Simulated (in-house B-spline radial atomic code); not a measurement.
Ionisation energies along the 81-electron series, configuration [Xe] 4f14 5d10 6s2 6p1, as differences of self-consistent energies. NIST's values go from ground level to ground level; the uncertainty of those that are theory runs from under 0.1 % in few-electron ions to several per cent in heavy many-electron ones. Computed with an all-electron radial atomic-structure program (B-spline basis): non-relativistic Hartree-Fock, average of the configuration, point nuclei.

This level leaves out relativity, spin-orbit splitting included, which matters for heavy ions.

```tsv
ion	configuration after	ionisation energy (eV)	IE/(q+1)² (eV)	-ε less Coulomb ΔSCF (eV)	tabulated value (eV)	tabulated kind	computed minus tabulated (eV)
Tl	[Xe] 4f14 5d10 6s2	5.07	5.0674	0.16803	6.108287	measured	-1.04
Pb+	[Xe] 4f14 5d10 6s2	13.04	3.259	0.17299	15.0325	measured	-2.00
Bi2+	[Xe] 4f14 5d10 6s2	22.59	2.5095	0.17176	25.57075	measured	-2.99
Po3+	[Xe] 4f14 5d10 6s2	33.46	2.0913	0.17086	36	tabulated theory	-2.54
At4+	[Xe] 4f14 5d10 6s2	45.53	1.8212	0.17065	50.39	semi-empirical	-4.86
Rn5+	[Xe] 4f14 5d10 6s2	58.70	1.6306	0.17098	64	tabulated theory	-5.30
Fr6+	[Xe] 4f14 5d10 6s2	72.93	1.4883	0.17167	80	tabulated theory	-7.07
Ra7+	[Xe] 4f14 5d10 6s2	88.15	1.3774	0.17259	97	tabulated theory	-8.85
Ac8+	[Xe] 4f14 5d10 6s2	104.35	1.2883	0.17367	113.9	tabulated theory	-9.55
Th9+	[Xe] 4f14 5d10 6s2	121.49	1.2149	0.17486	133	tabulated theory	-11.51
Pa10+	[Xe] 4f14 5d10 6s2	139.56	1.1534	0.17611	153	tabulated theory	-13.44
U11+	[Xe] 4f14 5d10 6s2	158.53	1.1009	0.17739	173	tabulated theory	-14.47
Np12+	[Xe] 4f14 5d10 6s2	178.39	1.0556	0.1787	196	tabulated theory	-17.61
Pu13+	[Xe] 4f14 5d10 6s2	199.13	1.016	0.18002	219	tabulated theory	-19.87
Am14+	[Xe] 4f14 5d10 6s2	220.74	0.98105	0.18133	242	tabulated theory	-21.26
```

(1) How far is this level of theory from the measured and semi-empirical values?

Answers

(1) Over those 4 rows the differences run from -4.86 to -1.04 eV (mean absolute value 2.7 eV). The calculation leaves out relativity, correlation and, in open shells, the multiplet splittings that an average leaves out.

Run times: 30 timed runs behind this took 0.07 to 0.2 s of wall time each (median 0.12 s), on one thread (processor not recorded).
